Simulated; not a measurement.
Rf+, configuration [Rn] 5f14 6d1 7s2. Method: Dirac Kohn-Sham, PBE, spin-unpolarised, spherical densities, point nucleus; open shells are shared between the two j in proportion to 2j + 1; computed with a radial shooting solver on a logarithmic mesh with Libxc functionals.

Normalised radial functions P(r) = r R(r) (large component), r in bohr:

r,5f5/2,6d3/2
0.0004846,0.0000,0.0000
0.0006727,0.0000,0.0000
0.0009338,0.0000,0.0000
0.001296,0.0000,0.0001
0.001785,0.0000,0.0001
0.002478,0.0000,0.0003
0.00344,0.0000,0.0006
0.004775,0.0000,0.0012
0.006629,0.0001,0.0026
0.009203,0.0003,0.0054
0.01277,0.0009,0.0113
0.01759,0.0026,0.0224
0.02442,0.0077,0.0430
0.0339,0.0215,0.0760
0.04706,0.0560,0.1179
0.06533,0.1321,0.1482
0.09069,0.2722,0.1237
0.1259,0.4657,0.0076
0.1734,0.6089,-0.1498
0.2407,0.5150,-0.1940
0.3341,0.0416,0.0026
0.4638,-0.6413,0.2683
0.6439,-1.0933,0.2484
0.8938,-1.0583,-0.1179
1.241,-0.7185,-0.5243
1.709,-0.3728,-0.7041
2.372,-0.1434,-0.6365
3.293,-0.0395,-0.4265
4.571,-0.0068,-0.2027
6.345,-0.0006,-0.0622
8.809,0.0000,-0.0102
12.23,0.0000,-0.0007

5f5/2: eigenvalue -27.120 eV, 1 radial node at r = 0.341 bohr, <r> = 0.928 bohr, 90 % of the charge inside 1.46 bohr. 6d3/2: eigenvalue -10.052 eV, 3 radial nodes at r = 0.128, 0.333, 0.818 bohr, <r> = 2.35 bohr, 90 % of the charge inside 3.66 bohr.

Run time: the run behind this took 0.25 s on one thread of Arm Neoverse V2. The host was shared with other jobs, which can slow a run.
